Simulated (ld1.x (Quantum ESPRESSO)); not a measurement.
# californium (Cf) TM: all-electron and pseudo phase curves

Cf, norm-conserving Troullier–Martins (Kleinman–Bylander form), made with ld1.x (Quantum ESPRESSO) 7.5 (PBE, scalar-relativistic). Core [Xe] 4f14 5d10, reference 5f9 6s2 6p6 6d0 7s0 7p0 (charge +3). Waves: 6p (bound): rc 1.75 bohr; 6d (bound, empty): rc 3.25 bohr; 5f (bound): rc 1.10 bohr; 6s (bound): rc 1.50 bohr. Local part: the s channel. Core correction: a·sin(br)/r model core, default radius (core density twice the valence density).

The phase is arctan(r·u′/u) with u = r·R(r), unwrapped; energies in Ry, scanned from -8 to 5 Ry. A pole is an energy at which the radial function vanishes at the test radius. The pseudo phase is shifted by a multiple of π to meet the all-electron one at the reference energy, and phase errors are pseudo minus all-electron; the curves can meet again beyond the range given. Levels narrower than the energy grid can be missing from the lists of poles. n/a: not evaluated, since a narrow level or a reset projector energy made the automatic matching unsafe.

| channel | radius (bohr) | reference energy (Ry) | poles, all-electron | poles, pseudo | unbroken range about the reference energy with phases within 0.05 rad | phase error 1 Ry above the reference energy (rad) |
| --- | --- | --- | --- | --- | --- | --- |
| s | 3.56 | -6.23 | -0.95, 4.12 | -1.02, 3.65 | n/a | n/a |
| p | 3.56 | -3.78 | -3.75, 0.35 | -3.75, 0.28 | below -1.3 | -0.000 |
| d | 3.56 | -1.72 | -1.45, 2.34 | -1.45, 2.15 | below -0.1 | -0.004 |
| f | 3.56 | -2.41 | 0.85 | 0.87 | n/a | n/a |

Phases in the p channel:

```csv
E (Ry),all-electron,pseudo
-8.00,1.457,1.457
-7.52,1.453,1.453
-7.04,1.447,1.447
-6.56,1.441,1.441
-6.08,1.433,1.433
-5.60,1.424,1.424
-5.12,1.412,1.412
-4.64,1.396,1.396
-4.16,1.364,1.364
-3.68,-1.687,-1.687
-3.20,-1.781,-1.781
-2.72,-1.834,-1.835
-2.24,-1.921,-1.923
-1.76,-2.136,-2.142
-1.28,-3.110,-3.159
-0.80,-4.315,-4.336
-0.32,-4.580,-4.590
0.16,-4.684,-4.693
0.64,-4.749,-4.760
1.12,-4.807,-4.822
1.60,-4.876,-4.905
2.08,-4.996,-5.082
2.56,-5.368,-5.916
3.04,-6.950,-7.378
3.52,-7.546,-7.649
4.00,-7.693,-7.744
4.48,-7.760,-7.795
4.96,-7.801,-7.830
```

Run time: the run behind this took 3.2 s of wall time on one thread (processor not recorded).
